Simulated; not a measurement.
Reactions of Ag2, SMILES `[Ag][Ag]`.

Computed with an electronic-structure code on PBE0-D4/def2-TZVP structures; ΔE is electronic, products minus reactants. CBS: MP2 limit from def2 TZ/QZ plus the TZ coupled-cluster correction, frozen cores. This one scheme is used for every species, atoms too. Open shells (•) are unrestricted, without spin–orbit coupling. Elements past krypton have def2 core potentials. Bonds to Ag, Br, Li are less sure, by a few kJ/mol each and by 10 to 20 or more in all where they break to atoms, as the def2 sets lack core-valence functions. Scalar relativity is left out up to krypton. Each species was taken in one conformer, which may not be the lowest.

(1) Order these by ΔE at CCSD(T)/CBS, lowest first. (An estimate is asked.)
A. `[Ag][Ag]` + `[Li][S]C` → `C[S][Ag]` + `[Li][Ag]`
B. `[Ag][Ag]` + HBr → `[Br][Ag]` + `[AgH]`
C. `[Ag][Ag]` + `[Li][Br]` → `[Br][Ag]` + `[Li][Ag]`
D. `[Ag][Ag]` → 2 Ag•
E. `[Ag][Ag]` + H–F → `[F][Ag]` + `[AgH]`
F. `[Ag][Ag]` + `[Li][F]` → `[Li][Ag]` + `[F][Ag]`
G. `[Ag][Ag]` + `CSSC` → 2 `C[S][Ag]`
H. `[Ag][Ag]` + H₂ → `[AgH]` + `[AgH]`

Largest T1 diagnostic: 0.028, for `[Li][Ag]`, so its coupled-cluster energy is less sure.

## Answers

(1) G (+0.31 eV), B (+0.44 eV), A (+0.73 eV), C (+1.29 eV), H (+1.69 eV), D (+1.80 eV), E (+2.03 eV), F (+2.32 eV).

Wall-clock times of runs on species here (2 to 10 atoms): PBE0-D4/def2-TZVP relaxation (13 runs), 0.15 to 50 s each; PBE0-D4/def2-TZVP vibrational analysis (13 runs), 0.15 s to 9.3 min each. They ran on 2 threads of AMD EPYC 7R13 (where recorded). Some hosts were shared with other jobs. The program was a development build.
